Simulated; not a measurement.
# Molecular dynamics of CH6AlFOSSi

Input file:

```yaml
crystal:
  periodic: [false, false, false]
  atoms:
    - { symbol: F, position_ang: [-1.044378, -0.871119, -0.172878] }
    - { symbol: C, position_ang: [0.444633, -0.673814, -0.475901] }
    - { symbol: Si, position_ang: [1.42254, -0.652847, 1.192326] }
    - { symbol: O, position_ang: [0.400044, 0.511495, -1.227231] }
    - { symbol: Al, position_ang: [-1.384735, 0.62406, -1.247369] }
    - { symbol: S, position_ang: [-2.194257, 2.174097, -0.053525] }
    - { symbol: H, position_ang: [0.694087, -1.603555, -1.071425] }
    - { symbol: H, position_ang: [0.962329, 0.451843, 1.999004] }
    - { symbol: H, position_ang: [2.824436, -0.502346, 0.884383] }
    - { symbol: H, position_ang: [1.202087, -1.900485, 1.886435] }
    - { symbol: H, position_ang: [-2.141419, 0.138762, -2.439898] }
    - { symbol: H, position_ang: [-1.108467, 2.24871, 0.760079] }
magnetization:
  spin_polarized: true
basis:
  gaussian: { orbitals: STO-3G }
hamiltonian:
  xc: b3lyp
  dispersion: d4
md:
  timestep: 3.0
  n_steps: 120
  ensemble: nve
  temperature: 400.0
  initial_velocities: maxwell_boltzmann
  seed: 529879
```

Launched with:

```bash
$ dft run input.yaml --threads 1 --pin off --max-ram 2048MiB --backend cpu --events-out ev --progress --plain --runs-dir out
```

It starts from a relaxed structure.

Output, in part (step lines, the closing report, with atoms numbered from 0):

```
md step     0: t =     0.00 fs  T =   400.0 K  F+E_penalty+E_count = -30840.31359278 eV  E_kin = 0.517040 eV  conserved = -30839.79655278 eV  (25 SCF iters)
[... lines left out ...]
Total energy: -30834.05055407 eV, -1133.1304577919 hartree
Atom 0 at    -1.467589     0.974848     1.248126 Å, force     0.736117     0.263791     0.404979 eV/Å
Atom 1 at    -0.043297     1.573099     1.510360 Å, force    -1.377695    -2.101462     1.298395 eV/Å
Atom 2 at     1.366249     0.274438     1.831478 Å, force     0.622096    -0.462900    -1.457555 eV/Å
Atom 3 at    -0.167578     2.667486     0.777239 Å, force    -0.545160     2.040700    -2.074946 eV/Å
Atom 4 at    -1.821661     2.268228    -0.099554 Å, force    -0.197645    -1.670715    -0.902675 eV/Å
Atom 5 at    -3.805184     2.977476    -0.883434 Å, force     1.788623     0.254173     2.319800 eV/Å
Atom 6 at    90.274374  -196.677521  -107.073434 Å, force     0.000000    -0.000001     0.000002 eV/Å
Atom 7 at     0.976126    -0.682144     2.859098 Å, force    -0.007298     0.702831     0.198523 eV/Å
Atom 8 at     2.726701     0.866483     2.031083 Å, force    -1.378079    -0.048324     0.279203 eV/Å
Atom 9 at     1.620404    -0.643968     0.696903 Å, force    -0.382013     0.633115     0.263195 eV/Å
Atom 10 at    -1.698643     1.253932    -1.217159 Å, force     1.047024     0.270276     0.105279 eV/Å
Atom 11 at    -4.165876     3.532485     0.320485 Å, force    -0.305971     0.118516    -0.434198 eV/Å
Dipole moment:     0.199611     0.084594     0.484889 e Å
```

The steps, from the saved trajectory:

```csv
time (fs),T (K),potential energy less start (eV),conserved less start (meV/atom)
0.0,400,0.000,0.00
12.0,235,0.539,27.20
24.0,996,2.025,232.98
36.0,5184,3.645,819.14
48.0,23621,5.492,2958.99
60.0,23299,5.898,2958.05
72.0,23042,6.234,2958.46
84.0,23348,5.827,2957.46
96.0,23489,5.653,2958.10
108.0,23479,5.662,2957.85
120.0,23646,5.451,2958.16
132.0,23582,5.542,2958.94
144.0,23363,5.832,2959.51
156.0,23379,5.802,2958.71
168.0,23043,6.246,2959.54
180.0,23099,6.157,2958.15
192.0,23390,5.766,2956.91
204.0,23629,5.455,2956.78
216.0,23484,5.677,2959.62
228.0,23626,5.480,2958.56
240.0,23531,5.595,2957.85
252.0,23326,5.848,2956.83
264.0,22809,6.543,2959.11
276.0,23235,5.987,2958.68
288.0,22999,6.314,2960.41
300.0,23561,5.539,2956.37
312.0,23771,5.251,2955.07
324.0,23365,5.819,2958.59
336.0,23193,6.045,2958.93
348.0,22912,6.412,2959.20
360.0,23024,6.263,2958.94
```

All steps were run. The conserved energy changed by up to 3000 meV per atom, so the integration failed: the time step of 3 fs is too long for the fastest motions that this run met, and the later frames carry no physical meaning.

Parted: C2–H7 1.13 → 243.42 Å. It ends as CH5AlFOSSi + H. Pairs count as bonded within 1.25 times the sum of covalent radii (0.12 Å more for H–H).

Last frame:

```xyz
12
Properties=species:S:1:pos:R:3
F -1.468 0.975 1.248
C -0.043 1.573 1.510
Si 1.366 0.274 1.831
O -0.168 2.667 0.777
Al -1.822 2.268 -0.100
S -3.805 2.978 -0.883
H 90.274 -196.678 -107.073
H 0.976 -0.682 2.859
H 2.727 0.867 2.031
H 1.620 -0.644 0.697
H -1.699 1.254 -1.217
H -4.166 3.533 0.321
```

Run time: 18 min on 1 CPU thread of a shared host.
